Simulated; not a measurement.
Results of a calculation; reference values are marked as such.
Species: Bi+. Configuration: [Hg] 6p2. Level of theory: Dirac Kohn-Sham, Wu-Cohen GGA, spin-unpolarised, spherical densities, finite nucleus; open shells fill j = l - 1/2 first; Fermi nuclear charge, rms radius 5.5211 fm (a radial shooting solver on a logarithmic mesh with Libxc functionals).

Normalised radial functions P(r) = r R(r) (large component), r in bohr:

r          4f7/2    5p3/2
0.001307  0.0000   0.0030
0.001521  0.0000   0.0040
0.001771  0.0000   0.0052
0.002062  0.0000   0.0069
0.002419  0.0000   0.0093
0.002816  0.0000   0.0122
0.003279  0.0000   0.0159
0.003817  0.0000   0.0208
0.004444  0.0000   0.0270
0.005173  0.0000   0.0350
0.006071  0.0000   0.0457
0.007067  0.0000   0.0585
0.008228  0.0001   0.0743
0.009578  0.0001   0.0936
0.01115   0.0003   0.1167
0.01298   0.0004   0.1438
0.01523   0.0008   0.1763
0.01773   0.0014   0.2101
0.02065   0.0024   0.2452
0.02403   0.0041   0.2787
0.02798   0.0069   0.3065
0.03283   0.0119   0.3236
0.03822   0.0197   0.3211
0.0445    0.0320   0.2929
0.0518    0.0513   0.2326
0.06031   0.0807   0.1369
0.07021   0.1243   0.0085
0.08239   0.1910  -0.1493
0.09592   0.2795  -0.2974
0.1117    0.3973  -0.4112
0.13      0.5467  -0.4548
0.1513    0.7257  -0.3978
0.1762    0.9261  -0.2298
0.2067    1.1426   0.0433
0.2407    1.3299   0.3340
0.2802    1.4723   0.5695
0.3262    1.5450   0.6645
0.3797    1.5321   0.5645
0.4456    1.4248   0.2511
0.5188    1.2483  -0.1778
0.6039    1.0247  -0.6276
0.7031    0.7846  -0.9877
0.8185    0.5571  -1.1798
0.9529    0.3642  -1.1810
1.118     0.2110  -1.0149
1.302     0.1134  -0.7714
1.515     0.0546  -0.5190
1.764     0.0232  -0.3085
2.054     0.0086  -0.1610
2.391     0.0027  -0.0729
2.806     0.0007  -0.0267
3.267     0.0001  -0.0085
3.803     0.0000  -0.0022
4.427     0.0000  -0.0004
5.154     0.0000  -0.0001
6         0.0000  0.0000
7.041     0.0000  0.0000
8.197     0.0000  0.0000
9.542     0.0000  0.0000

4f7/2: eigenvalue -156.76 eV, 0 radial nodes, <r> = 0.444 bohr, 90 % of the charge inside 0.703 bohr. 5p3/2: eigenvalue -96.254 eV, 3 radial nodes at r = 0.0708, 0.202, 0.489 bohr, <r> = 0.975 bohr, 90 % of the charge inside 1.41 bohr.

Run time: the run behind this took 0.17 s of wall time on one thread (processor not recorded).
